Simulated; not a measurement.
Reactions of BH5OSi (`B[SiH2]O`).

Computed with an electronic-structure code on PBE0-D4/def2-TZVP structures; ΔE is electronic, products minus reactants. CBS: MP2 limit from def2 TZ/QZ plus the TZ coupled-cluster correction, frozen cores. This one scheme is used for every species. DFT in def2-TZVPP. For Ga, Ge outer-core shells are correlated without core-valence functions, which leaves a few kJ/mol of doubt a bond. Scalar relativity is left out up to krypton. Each species was taken in one conformer, which may not be the lowest. Close contacts that the SMILES don't draw, and that count in the energies: H···B 1.34 Å in `BB[SiH2]O`.

```json
{"reaction": "`B[SiH2]O` + `N=C(O)Cl` → `BOC(=N)Cl` + `O[SiH3]`", "MP2/CBS(def2) (kJ/mol)": "-134", "r2SCAN-D4 (kJ/mol)": "-121", "B2PLYP (kJ/mol)": "-132", "CCSD/CBS(def2) (kJ/mol)": "-128", "CCSD(T)/CBS(def2) (kJ/mol)": "-129"}
{"reaction": "`B[SiH2]O` + `[NH2][GaH][OH]` → `[NH2][GaH][O][SiH2]O` + BH₃", "MP2/CBS(def2) (kJ/mol)": "-168", "r2SCAN-D4 (kJ/mol)": "-154", "B2PLYP (kJ/mol)": "-161", "CCSD/CBS(def2) (kJ/mol)": "-160", "CCSD(T)/CBS(def2) (kJ/mol)": "-160"}
{"reaction": "`B[SiH2]O` + `BN[SiH2]F` → `B[SiH2]N[SiH2]F` + `BO`", "MP2/CBS(def2) (kJ/mol)": "24", "r2SCAN-D4 (kJ/mol)": "20", "B2PLYP (kJ/mol)": "29", "CCSD/CBS(def2) (kJ/mol)": "29", "CCSD(T)/CBS(def2) (kJ/mol)": "24"}
{"reaction": "`B[SiH2]O` + `[OH][GeH2][OH]` → `O[SiH2][O][GeH2][OH]` + BH₃", "MP2/CBS(def2) (kJ/mol)": "-163", "r2SCAN-D4 (kJ/mol)": "-147", "B2PLYP (kJ/mol)": "-156", "CCSD/CBS(def2) (kJ/mol)": "-156", "CCSD(T)/CBS(def2) (kJ/mol)": "-154"}
{"reaction": "`B[SiH2]O` + `B[SiH]1BO1` → `B[SiH](B)O` + `B1O[SiH2]1`", "MP2/CBS(def2) (kJ/mol)": "14", "r2SCAN-D4 (kJ/mol)": "21", "B2PLYP (kJ/mol)": "17", "CCSD/CBS(def2) (kJ/mol)": "13", "CCSD(T)/CBS(def2) (kJ/mol)": "15"}
{"reaction": "`B[SiH2]O` + `C=NB(C)[SiH3]` → `B[SiH2]B(C)[SiH3]` + `C=NO`", "MP2/CBS(def2) (kJ/mol)": "398", "r2SCAN-D4 (kJ/mol)": "369", "B2PLYP (kJ/mol)": "386", "CCSD/CBS(def2) (kJ/mol)": "382", "CCSD(T)/CBS(def2) (kJ/mol)": "377"}
{"reaction": "`B[SiH2]O` + `BN[SiH3]` → `BB[SiH2]O` + `N[SiH3]`", "MP2/CBS(def2) (kJ/mol)": "96", "r2SCAN-D4 (kJ/mol)": "89", "B2PLYP (kJ/mol)": "121", "CCSD/CBS(def2) (kJ/mol)": "119", "CCSD(T)/CBS(def2) (kJ/mol)": "106"}
```

Largest T1 diagnostic: 0.021, for `B[SiH]1BO1`.

Wall times of runs on species here (4 to 15 atoms): PBE0-D4/def2-TZVPP single point (21 runs), 0.45 to 6 s each on 2 to 4 threads; r2SCAN-D4/def2-TZVPP single point (21 runs), 0.9 to 11 s each on 2 to 4 threads; PBE0-D4/def2-TZVP relaxation (21 runs), 2 to 80 s each on 2 to 4 threads, plus one NVIDIA H100 GPU for one of the runs; CCSD(T)/def2-TZVPP single point (21 runs), 0.85 s to 5.2 min each on 2 to 4 threads, plus one NVIDIA H100 GPU for one of the runs; PBE0-D4/def2-TZVP vibrational analysis (17 runs), 3.5 s to 3.9 min each on 2 to 4 threads. They ran on various AMD EPYC, Arm Neoverse and Intel Xeon processors (where recorded). Some hosts and some GPUs were shared, so the times are rough. The program was a development build.
